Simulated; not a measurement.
## Nudged elastic band run: F₄H₃PTi

Input file:

```yaml
crystal:
  periodic: [false, false, false]
  atoms:
    - { symbol: Ti, position_ang: [0.369527, -0.074256, -0.113412] }
    - { symbol: F, position_ang: [0.657066, -0.084406, 1.599478] }
    - { symbol: F, position_ang: [1.879536, 0.108711, -0.944215] }
    - { symbol: F, position_ang: [-0.671257, 1.254028, -0.52112] }
    - { symbol: F, position_ang: [-0.367888, -1.570031, -0.599137] }
    - { symbol: P, position_ang: [-3.255332, 0.22114, 1.371548] }
    - { symbol: H, position_ang: [-2.740689, -0.721825, 0.425879] }
    - { symbol: H, position_ang: [-3.683157, -0.809807, 2.267369] }
    - { symbol: H, position_ang: [-1.995308, 0.364345, 2.03271] }
basis:
  gaussian: { orbitals: def2-SVP }
hamiltonian:
  xc: b3lyp
  dispersion: d4
neb:
  order_check: false
  images: 9
  f_tol: 0.03
  max_iterations: 60
  final_atoms:
    - { symbol: Ti, position_ang: [-0.43088804, -0.21094612, -0.07599919] }
    - { symbol: F, position_ang: [-0.00536906, 1.20661548, 1.7703187] }
    - { symbol: F, position_ang: [0.97678017, -0.99134562, 0.58427342] }
    - { symbol: F, position_ang: [-0.31494013, 1.3178174, -0.89838112] }
    - { symbol: F, position_ang: [-0.95450384, -1.30022037, -1.31921973] }
    - { symbol: P, position_ang: [-2.45202924, -0.3636188, 1.41932239] }
    - { symbol: H, position_ang: [-3.38673866, -0.2813593, 0.34654654] }
    - { symbol: H, position_ang: [-2.40918336, -1.78807559, 1.47331503] }
    - { symbol: H, position_ang: [-0.83062984, 1.09903193, 2.21892395] }
  initial_path:
    images:
      - { positions_ang: [[0.369527, -0.074256, -0.113412], [0.657066, -0.084406, 1.599478], [1.879536, 0.108711, -0.944215], [-0.671257, 1.254028, -0.52112], [-0.367888, -1.570031, -0.599137], [-3.255332, 0.22114, 1.371548], [-2.740689, -0.721825, 0.425879], [-3.683157, -0.809807, 2.267369], [-1.995308, 0.364345, 2.03271]] }
      - { positions_ang: [[0.29554531, -0.05774114, -0.09045795], [0.5231568, -0.05334022, 1.71566751], [1.84926636, 0.0933769, -0.87524936], [-0.71582373, 1.29571977, -0.54790458], [-0.45894956, -1.56043056, -0.59309043], [-3.12138048, 0.17117018, 1.26646554], [-2.85780591, -0.76841352, 0.3537002], [-3.4730735, -0.73135246, 2.25610001], [-1.84843729, 0.29891005, 2.03386906]] }
      - { positions_ang: [[0.22156363, -0.04122628, -0.0675039], [0.3892476, -0.02227444, 1.83185701], [1.81899671, 0.0780428, -0.80628372], [-0.76039047, 1.33741154, -0.57468916], [-0.55001112, -1.55083011, -0.58704386], [-2.98742896, 0.12120036, 1.16138307], [-2.97492282, -0.81500205, 0.2815214], [-3.26299, -0.65289792, 2.24483102], [-1.70156657, 0.2334751, 2.03502813]] }
      - { positions_ang: [[0.14758194, -0.02471142, -0.04454986], [0.25533839, 0.00879134, 1.94804652], [1.78872707, 0.0627087, -0.73731808], [-0.8049572, 1.37910331, -0.60147374], [-0.64107267, -1.54122967, -0.58099729], [-2.85347745, 0.07123053, 1.05630061], [-3.09203972, -0.86159057, 0.20934261], [-3.0529065, -0.57444338, 2.23356203], [-1.55469586, 0.16804016, 2.03618719]] }
      - { positions_ang: [[0.07360026, -0.00819656, -0.02159581], [0.12142919, 0.03985712, 2.06423603], [1.75845742, 0.0473746, -0.66835244], [-0.84952394, 1.42079508, -0.62825832], [-0.73213423, -1.53162923, -0.57495072], [-2.71952593, 0.02126071, 0.95121815], [-3.20915663, -0.9081791, 0.13716381], [-2.84282299, -0.49598884, 2.22229305], [-1.40782515, 0.10260521, 2.03734626]] }
      - { positions_ang: [[-0.00038143, 0.0083183, 0.00135824], [-0.01248001, 0.0709229, 2.18042554], [1.72818778, 0.0320405, -0.5993868], [-0.89409067, 1.46248686, -0.6550429], [-0.82319579, -1.52202878, -0.56890415], [-2.58557441, -0.02870911, 0.84613569], [-3.32627354, -0.95476762, 0.06498501], [-2.63273949, -0.4175343, 2.21102406], [-1.26095443, 0.03717026, 2.03850532]] }
      - { positions_ang: [[-0.08648275, -0.03553458, -0.01411325], [-0.01105782, 0.29806141, 2.09840417], [1.57790626, -0.17263672, -0.36265476], [-0.77826056, 1.43355296, -0.70371054], [-0.8494574, -1.4776671, -0.71896727], [-2.55886538, -0.09569105, 0.96077303], [-3.33836656, -0.82008596, 0.12129732], [-2.58802827, -0.69164256, 2.06348225], [-1.17488951, 0.24954259, 2.07458905]] }
      - { positions_ang: [[-0.17258407, -0.07938747, -0.02958473], [-0.00963563, 0.52519993, 2.0163828], [1.42762473, -0.37731395, -0.12592271], [-0.66243046, 1.40461907, -0.75237819], [-0.87571901, -1.43330542, -0.86903038], [-2.53215634, -0.16267299, 1.07541037], [-3.35045959, -0.68540429, 0.17760962], [-2.54331704, -0.96575082, 1.91594045], [-1.0888246, 0.46191493, 2.11067277]] }
      - { positions_ang: [[-0.2586854, -0.12324035, -0.04505622], [-0.00821344, 0.75233844, 1.93436144], [1.27734321, -0.58199117, 0.11080933], [-0.54660035, 1.37568518, -0.80104583], [-0.90198062, -1.38894373, -1.0190935], [-2.50544731, -0.22965493, 1.19004771], [-3.36255261, -0.55072263, 0.23392193], [-2.49860581, -1.23985907, 1.76839864], [-1.00275968, 0.67428726, 2.1467565]] }
      - { positions_ang: [[-0.34478672, -0.16709324, -0.0605277], [-0.00679125, 0.97947696, 1.85234007], [1.12706169, -0.7866684, 0.34754137], [-0.43077024, 1.34675129, -0.84971348], [-0.92824223, -1.34458205, -1.16915662], [-2.47873827, -0.29663687, 1.30468505], [-3.37464564, -0.41604096, 0.29023424], [-2.45389459, -1.51396733, 1.62085684], [-0.91669476, 0.88665959, 2.18284022]] }
      - { positions_ang: [[-0.43088804, -0.21094612, -0.07599919], [-0.00536906, 1.20661548, 1.7703187], [0.97678017, -0.99134562, 0.58427342], [-0.31494013, 1.3178174, -0.89838112], [-0.95450384, -1.30022037, -1.31921973], [-2.45202924, -0.3636188, 1.41932239], [-3.38673866, -0.2813593, 0.34654654], [-2.40918336, -1.78807559, 1.47331503], [-0.83062984, 1.09903193, 2.21892395]] }
```

Run as:

```bash
$ dft run input.yaml --threads 4 --pin off --max-ram 5120MiB --backend cpu --events-out ev --progress --plain --runs-dir out
```

Output, in part (warnings, iteration lines, the closing report on the highest movable image, with atoms numbered from 0):

```
NEB end point (image 0): max|allowed force component| = 2.723e-2 eV/Å (the criterion of neb.relax_end_points is 1.000e-2)
NEB end point (image 10): max|allowed force component| = 2.496e-2 eV/Å (the criterion of neb.relax_end_points is 1.000e-2)
NEB iter   1: max|band force component| = 9.711e0 eV/Å  barrier→ = 4.7350 eV  barrier← = 3.3025 eV  Δτ_max = 0.2000 Å  (484 SCF iters)
NEB iter   2: max|band force component| = 3.713e0 eV/Å  barrier→ = 2.9786 eV  barrier← = 1.5460 eV  Δτ_max = 0.2000 Å  (360 SCF iters)
NEB iter   3: max|band force component| = 2.944e0 eV/Å  barrier→ = 2.3532 eV  barrier← = 0.9206 eV  Δτ_max = 0.1958 Å  (348 SCF iters)
NEB iter   4: max|band force component| = 8.238e-1 eV/Å  barrier→ = 2.1727 eV  barrier← = 0.7401 eV  Δτ_max = 0.2000 Å  (334 SCF iters)
NEB iter   5: max|band force component| = 7.902e-1 eV/Å  barrier→ = 2.0977 eV  barrier← = 0.6652 eV  Δτ_max = 0.1940 Å  (306 SCF iters)
NEB iter   6: max|band force component| = 7.795e-1 eV/Å  barrier→ = 2.0366 eV  barrier← = 0.6041 eV  Δτ_max = 0.1975 Å  (305 SCF iters)
NEB iter   7: max|band force component| = 1.247e0 eV/Å  barrier→ = 1.9921 eV  barrier← = 0.5596 eV  Δτ_max = 0.0996 Å  (325 SCF iters)
NEB iter   8: max|band force component| = 1.530e0 eV/Å  barrier→ = 1.9896 eV  barrier← = 0.5570 eV  Δτ_max = 0.0501 Å  (316 SCF iters)
NEB iter   9: max|band force component| = 1.433e0 eV/Å  barrier→ = 1.9791 eV  barrier← = 0.5465 eV  Δτ_max = 0.1000 Å  (309 SCF iters)
NEB iter  10: max|band force component| = 8.230e-1 eV/Å  barrier→ = 1.9666 eV  barrier← = 0.5340 eV  Δτ_max = 0.0995 Å  (309 SCF iters)
NEB iter  11: max|band force component| = 5.123e-1 eV/Å  barrier→ = 1.9493 eV  barrier← = 0.5168 eV  Δτ_max = 0.2000 Å  (307 SCF iters)
NEB iter  12: max|band force component| = 3.494e-1 eV/Å  barrier→ = 1.8880 eV  barrier← = 0.4554 eV  CI = image 6  Δτ_max = 0.2000 Å  (310 SCF iters)
NEB iter  13: max|band force component| = 5.223e-1 eV/Å  barrier→ = 1.9427 eV  barrier← = 0.5102 eV  CI = image 6  Δτ_max = 0.1015 Å  (311 SCF iters)
NEB iter  14: max|band force component| = 4.549e-1 eV/Å  barrier→ = 1.9034 eV  barrier← = 0.4708 eV  CI = image 6  Δτ_max = 0.0994 Å  (303 SCF iters)
NEB iter  15: max|band force component| = 3.478e-1 eV/Å  barrier→ = 1.8797 eV  barrier← = 0.4472 eV  CI = image 6  Δτ_max = 0.1974 Å  (296 SCF iters)
NEB iter  16: max|band force component| = 1.235e-1 eV/Å  barrier→ = 1.8567 eV  barrier← = 0.4241 eV  CI = image 6  Δτ_max = 0.1083 Å  (290 SCF iters)
NEB iter  17: max|band force component| = 1.204e-1 eV/Å  barrier→ = 1.8535 eV  barrier← = 0.4210 eV  CI = image 6  Δτ_max = 0.0682 Å  (295 SCF iters)
NEB iter  18: max|band force component| = 7.982e-2 eV/Å  barrier→ = 1.8524 eV  barrier← = 0.4198 eV  CI = image 6  Δτ_max = 0.0450 Å  (299 SCF iters)
NEB iter  19: max|band force component| = 5.001e-2 eV/Å  barrier→ = 1.8516 eV  barrier← = 0.4191 eV  CI = image 6  Δτ_max = 0.0174 Å  (295 SCF iters)
NEB iter  20: max|band force component| = 3.190e-2 eV/Å  barrier→ = 1.8512 eV  barrier← = 0.4187 eV  CI = image 6  Δτ_max = 0.0664 Å  (287 SCF iters)
NEB iter  21: max|band force component| = 5.321e-2 eV/Å  barrier→ = 1.8504 eV  barrier← = 0.4178 eV  CI = image 6  Δτ_max = 0.0335 Å  (271 SCF iters)
NEB iter  22: max|band force component| = 6.285e-2 eV/Å  barrier→ = 1.8483 eV  barrier← = 0.4157 eV  CI = image 6  Δτ_max = 0.0334 Å  (289 SCF iters)
NEB iter  23: max|band force component| = 9.762e-2 eV/Å  barrier→ = 1.8454 eV  barrier← = 0.4128 eV  CI = image 6  Δτ_max = 0.0335 Å  (291 SCF iters)
NEB iter  24: max|band force component| = 1.460e-1 eV/Å  barrier→ = 1.8413 eV  barrier← = 0.4087 eV  CI = image 6  Δτ_max = 0.0668 Å  (290 SCF iters)
NEB iter  25: max|band force component| = 2.143e-1 eV/Å  barrier→ = 1.8310 eV  barrier← = 0.3985 eV  CI = image 6  Δτ_max = 0.0671 Å  (295 SCF iters)
NEB iter  26: max|band force component| = 3.103e-1 eV/Å  barrier→ = 1.8180 eV  barrier← = 0.3854 eV  CI = image 6  Δτ_max = 0.1345 Å  (296 SCF iters)
NEB iter  27: max|band force component| = 4.916e-1 eV/Å  barrier→ = 1.7873 eV  barrier← = 0.3547 eV  CI = image 6  Δτ_max = 0.2000 Å  (311 SCF iters)
NEB iter  28: max|band force component| = 8.458e-1 eV/Å  barrier→ = 1.7718 eV  barrier← = 0.3392 eV  CI = image 7  Δτ_max = 0.2000 Å  (321 SCF iters)
NEB iter  29: max|band force component| = 1.070e0 eV/Å  barrier→ = 1.7831 eV  barrier← = 0.3506 eV  CI = image 7  Δτ_max = 0.0970 Å  (315 SCF iters)
NEB iter  30: max|band force component| = 8.253e-1 eV/Å  barrier→ = 1.7807 eV  barrier← = 0.3481 eV  CI = image 7  Δτ_max = 0.0997 Å  (298 SCF iters)
NEB iter  31: max|band force component| = 4.318e-1 eV/Å  barrier→ = 1.7795 eV  barrier← = 0.3470 eV  CI = image 7  Δτ_max = 0.0715 Å  (306 SCF iters)
NEB iter  32: max|band force component| = 2.529e-1 eV/Å  barrier→ = 1.7797 eV  barrier← = 0.3472 eV  CI = image 7  Δτ_max = 0.0648 Å  (270 SCF iters)
NEB iter  33: max|band force component| = 2.574e-1 eV/Å  barrier→ = 1.7796 eV  barrier← = 0.3470 eV  CI = image 7  Δτ_max = 0.0327 Å  (270 SCF iters)
NEB iter  34: max|band force component| = 1.099e-1 eV/Å  barrier→ = 1.7794 eV  barrier← = 0.3468 eV  CI = image 7  Δτ_max = 0.0472 Å  (285 SCF iters)
NEB iter  35: max|band force component| = 1.273e-1 eV/Å  barrier→ = 1.7793 eV  barrier← = 0.3468 eV  CI = image 7  Δτ_max = 0.0237 Å  (287 SCF iters)
NEB iter  36: max|band force component| = 5.357e-2 eV/Å  barrier→ = 1.7792 eV  barrier← = 0.3467 eV  CI = image 7  Δτ_max = 0.0362 Å  (272 SCF iters)
NEB iter  37: max|band force component| = 4.409e-2 eV/Å  barrier→ = 1.7792 eV  barrier← = 0.3467 eV  CI = image 7  Δτ_max = 0.0189 Å  (293 SCF iters)
NEB iter  38: max|band force component| = 9.963e-3 eV/Å  barrier→ = 1.7792 eV  barrier← = 0.3466 eV  CI = image 7  Δτ_max = 0.0000 Å  (536 SCF iters)
Total energy: -43312.97510989 eV, -1591.7224766993 hartree
Atom 0 at    -0.355937    -0.196396    -0.051890 Å, force     0.001058     0.000696    -0.000728 eV/Å
Atom 1 at     0.108530     0.557407     2.024537 Å, force    -0.002127     0.002074     0.003099 eV/Å
Atom 2 at     1.357253     0.180946    -0.024570 Å, force    -0.001667    -0.001204     0.000222 eV/Å
Atom 3 at    -0.998178     0.782541    -1.324383 Å, force    -0.000476     0.000377    -0.000085 eV/Å
Atom 4 at    -0.427180    -1.866354    -0.494828 Å, force    -0.000127    -0.000714    -0.000492 eV/Å
Atom 5 at    -2.511210    -0.197687     1.432835 Å, force     0.000781     0.000431    -0.000319 eV/Å
Atom 6 at    -3.314918     0.474887     0.471950 Å, force    -0.001291    -0.000039    -0.001440 eV/Å
Atom 7 at    -2.886072    -1.526684     1.093966 Å, force    -0.000590    -0.000877     0.000054 eV/Å
Atom 8 at    -0.779790     0.479238     2.391483 Å, force     0.004439    -0.000744    -0.000310 eV/Å
Dipole moment:    -0.263723     0.028497     0.271512 e Å
```

It converged. Beside the main top the profile has a ripple of under 15 meV (maxima at images 1, 7), which may be a very shallow well or noise. A structure lower than the first end lies on the path between it and the top, so the climb from that side starts below the end, which may itself be a saddle point or a shallow side well. Neighbouring images differ by up to 1.4 eV, so the band resolves the path poorly. A vibrational analysis at the climbing image gives one clearly imaginary mode, 77i cm⁻¹: a first-order saddle point. The orbitals stay closed-shell, which can raise the energy where a bond breaks towards radicals; this wasn't checked here.

Final band (atoms are numbered from 1 in the order of the input):

```tsv
image	path coordinate (Å)	energy (kJ/mol)	P6–H9 (Å)	Ti1–P6 (Å)	F2–H9 (Å)
0	0.00	0.0	1.43	3.93	2.72
1	0.94	0.4	1.43	4.02	2.64
2	1.87	-1.9	1.43	3.99	2.63
3	2.81	-3.5	1.43	3.93	2.60
4	3.75	17.8	1.43	3.56	2.03
5	4.69	148.2	1.55	2.93	1.50
6	5.63	159.5	2.16	2.58	0.96
7	6.56	171.7	2.09	2.62	0.96
8	7.57	157.8	2.16	2.57	0.96
9	8.57	139.1	2.36	2.51	0.94
10	9.57	138.2	2.33	2.52	0.95
```

The run took 13 min on 4 threads of Arm Neoverse V2, with other jobs on the host, peak memory 0.34 GiB.
